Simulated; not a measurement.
Values are calculated unless marked as measured or tabulated.
Problem. Ionisation of neutral neptunium, [Rn] 5f4 6d1 7s2, to Np+, [Rn] 5f4 6d1 7s1, under several functionals. Scalar-relativistic Kohn-Sham, spin-polarised, spherical densities, finite nucleus; open shells are filled with parallel spins first (spin-orbit coupling, left out, can overturn this in heavy ions); a radial shooting solver on a logarithmic mesh with Libxc functionals. Known Delta-SCF values: exchange-only r2SCAN 4.742 eV; LDA (Slater exchange, VWN5 correlation) 6.416 eV; PBE 6.112 eV. What does revPBE give, and what is its highest occupied eigenvalue?

Solution. 6.007 eV by Delta-SCF; the 6d eigenvalue is -2.622 eV. NIST: 6.266 eV (measured).

Run times: 14 timed runs behind this needed 0.17 to 0.25 s of wall time each (median 0.19 s), on one thread (processor not recorded).
